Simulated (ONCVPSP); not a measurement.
What one change does to a pseudopotential (U, ONCV)

ONCVPSP 4.0.1 input, shortened (lines: element, Z, core and valence counts, functional; n l f; lmax; l rc ep ncon nbas qcut; lloc lpopt rc5 dvloc0; l nproj debl; icmod fcfact rcfact), LDA (Perdew-Wang 92), scalar-relativistic:

```
  U 92.00   13    5  -001012      upf
    1    0    2.00
    2    0    2.00
    2    1    6.00
    3    0    2.00
    3    1    6.00
    3    2   10.00
    4    0    2.00
    4    1    6.00
    4    2   10.00
    4    3   14.00
    5    0    2.00
    5    1    6.00
    5    2   10.00
    5    3    3.00
    6    0    2.00
    6    1    6.00
    6    2    1.50
    7    0    1.50
    3
    0    2.75    0.00    4    7    4.40
    1    2.70    0.00    4    8    4.50
    2    4.00    0.00    4    9    4.60
    3    1.55    0.00    4    8   10.40
    3    5    1.55    0.00
    0    3    3.50
    1    1    2.60
    2    2    3.30
    3    0    3.00
    3    1.75    1.30
```

Change: d: rc 4.58.

Cutoffs: the cutoffs (Ha) at which the residual kinetic energy of the hardest occupied pseudo-wave falls to 1 and 0.1 mHa per electron; they do not see the model core or the augmentation charge, which bear on the density cutoff. Errors are all-electron minus pseudo energies relative to the spin-unpolarised reference configuration.

Question: Predict the effect on cutoff, ghosts and configuration errors.

Answer: The potential gets neither clearly harder nor softer (43 Ha and 48 Ha → 43 Ha and 48 Ha); both files keep a bound ghost (p, s); of the 4 tests that both files solve, the error grows in 2 and shrinks in 2 by more than 15 % and 0.3 meV (median size 4.9 → 6.1 meV).

| quantity | base | changed |
| --- | --- | --- |
| cutoff, loose | 43 Ha | 43 Ha |
| cutoff, tight | 48 Ha | 48 Ha |
| loose cutoff by channel | s 6.3 Ha, p 4.6 Ha, d 4.8 Ha, f 43 Ha | s 6.3 Ha, p 4.6 Ha, d 4.5 Ha, f 43 Ha |
| bound ghosts | s, p | s, p |
| GHOST(+) flags under 300 eV | d at 89.5 eV | d at 94.1 eV, d at 96.0 eV |
| error for 5f3 6s2 6p6 6d1 7s2, meV [ΔE -0.98 eV] | -1.2 | -0.5 |
| error for 5f3 6s2 6p6 6d1 7s1, meV [ΔE 5.94 eV] | -2.5 | +4.7 |
| error for 5f3 6s2 6p6 6d1 7s0, meV [ΔE 18.28 eV] | -7.3 | +26 |
| error for 5f3 6s2 6p5 6d1 7s2, meV [ΔE 26.78 eV] | -54 | +7.6 |
| s: phases at 2.79 bohr within 0.05 rad from the reference energy up to (Ha; the scan ends near 5) | to the end of the scan | to the end of the scan |
| p: phases at 2.74 bohr within 0.05 rad from the reference energy up to (Ha; the scan ends near 5) | 0.3 | 0.3 |
| f: phases at 1.57 bohr within 0.05 rad from the reference energy up to (Ha; the scan ends near 5) | 2.7 | 2.7 |
| rms error of d²Exc/dni dnj with the model core, mHa | 3.75 | 3.76 |

 A true bound ghost makes a file unfit for plane-wave use even where its test errors are small: the radial tests pick states by their node count and pass the ghost by.

The phases are scanned on a grid, which can step over a narrow ghost, so a range of agreement may be shorter than given.

Of two timed runs behind this, the shorter took 8 s of wall time and the longer 8.3 s, on one thread (processor not recorded).
